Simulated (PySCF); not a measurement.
Cartesian coordinates in Å; atom numbers follow the order of the lines, from 1:
```xyz
18

C     0.3106    1.7635   -0.8761
C     0.1554    0.5991   -0.2339
C    -0.6617    0.4611    1.0140
Ge   -2.4744   -0.2276    0.6504
C     0.8054   -0.6539   -0.7649
C     2.1142   -0.9953   -0.0900
F     2.6196   -2.1286   -0.5902
F     1.9701   -1.1764    1.2304
F     3.0275   -0.0388   -0.2614
H     0.8943    1.8332   -1.7972
H    -0.1392    2.6854   -0.4975
H    -0.7846    1.4330    1.5144
H    -0.1824   -0.2236    1.7294
H    -2.3933   -1.5589   -0.1225
H    -3.2224   -0.4670    1.9756
H    -3.2442    0.7973   -0.2015
H     0.1499   -1.5300   -0.6409
H     1.0275   -0.5592   -1.8368
```

Geometry: PBE0-D3(BJ)/def2-SVP; GIAO shifts from PySCF 2.14.0 with density-fitted response routines, gas phase, non-relativistic, averaged over equivalent atoms.

At PBE0/pcSseg-1 (222 basis functions, 51 s wall time on 1 thread of an Arm Neoverse V1, shared host):
```csv
atoms,δ (ppm)
C2,146.6
C6,131.0
C1,125.5
C5,42.6
C3,21.7
Ge4,-212.4
F7/F8/F9,-80.1
H11,5.40
H10,5.29
H14/H15/H16,3.90
H17/H18,2.51
H12/H13,2.10
```

δ = σ(ref) − σ, references computed at the same level: $^{13}$C (σ = 184.41 ppm) and $^{1}$H (σ = 31.27 ppm) against TMS; $^{73}$Ge (σ = 1330.28 ppm) against GeMe4; $^{19}$F (σ = 177.25 ppm) vs CFCl3.

Q: Predict the values at PBE/pcSseg-1 on the same geometry.

A: 
```tsv
atoms	δ at PBE/pcSseg-1	change
C2	146.1	-0.5
C6	136.2	+5.2
C1	122.5	-3.0
C5	44.3	+1.7
C3	24.5	+2.8
Ge4	-227.7	-15.3
F7/F8/F9	-95.9	-15.8
H11	5.30	-0.10
H10	5.19	-0.10
H14/H15/H16	3.97	+0.07
H17/H18	2.56	+0.05
H12/H13	2.22	+0.12
```

Referencing at the same level of theory: $^{13}$C (180.03 ppm) and $^{1}$H (31.20 ppm) vs TMS; $^{73}$Ge (1260.97 ppm) against GeMe4; $^{19}$F (144.73 ppm) against CFCl3.

The largest change is at F7/F8/F9 (fluorine of a CF3 group). Cost: 222 basis functions, 63 s wall time on 1 thread of an Arm Neoverse V1, shared host. The order of the carbon signals is the same at both levels.

Relativistic effects, spin–orbit coupling among them, are left out; they matter for Ge and for the light atoms bonded to it. Unscaled 19F shifts against computed CFCl3 carry errors that often reach 10 to 50 ppm.
